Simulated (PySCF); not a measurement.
Lowest empty level (eV) of eight silicon and germanium compounds: PBE beside HF, computed with PySCF for isolated molecules in the bases named; differences from unrounded values. The eight are the first of their class met in an unordered collection, after screening for sound electronic states; none was chosen by its value. Each molecule has one DFT geometry for both levels.

| molecule | basis | HF | PBE | difference |
|---|---|---|---|---|
| 3-silylpropanenitrile (C3H7NSi), SMILES N#CCC[SiH3] | def2-TZVP | 2.84 | [?] | [?] |
| F2H6Si3, SMILES F[Si](F)([SiH3])[SiH3] | def2-TZVP | 2.15 | -1.83 | -3.98 |
| Si(CF3)(H)2(Me) (C₂H₅F₃Si), SMILES FC(F)([SiH2]C)F | def2-TZVP | 3.02 | -0.46 | -3.47 |
| C₄H₅ClSi, SMILES ClC([SiH2]C#C)=C | def2-TZVP | 2.82 | [?] | [?] |
| C₄H₉ClSi, SMILES [SiH3]C[C@@H]1C[C@@H]1Cl | def2-TZVP | 3.35 | -0.45 | -3.81 |
| Si(F)(Cl)(Me)2 (C₂H₆ClFSi), SMILES C[Si](C)(F)Cl | def2-TZVP | 3.36 | 0.09 | -3.27 |
| Ge(H)2(Cl)(vinyl) (C2H5ClGe), SMILES C=[CH][GeH2][Cl] | def2-TZVP | 3.10 | -1.65 | -4.75 |
| CH₅Cl₂NSi, SMILES [Si](N)(C)(Cl)Cl | def2-TZVP | 3.21 | [?] | [?] |

What belongs in the gaps? (An estimate is asked for; the answer gives what the named calculation found.)


- CH₅Cl₂NSi, SMILES [Si](N)(C)(Cl)Cl, PBE: -0.33
- CH₅Cl₂NSi, SMILES [Si](N)(C)(Cl)Cl, difference: -3.54
- C₄H₅ClSi, SMILES ClC([SiH2]C#C)=C, PBE: -1.86
- C₄H₅ClSi, SMILES ClC([SiH2]C#C)=C, difference: -4.68
- 3-silylpropanenitrile (C3H7NSi), SMILES N#CCC[SiH3], PBE: -0.83
- 3-silylpropanenitrile (C3H7NSi), SMILES N#CCC[SiH3], difference: -3.67

PBE lies below HF in 8 and above it in 0 of the eight; the mean signed difference is -3.90 and the largest -4.75 eV.
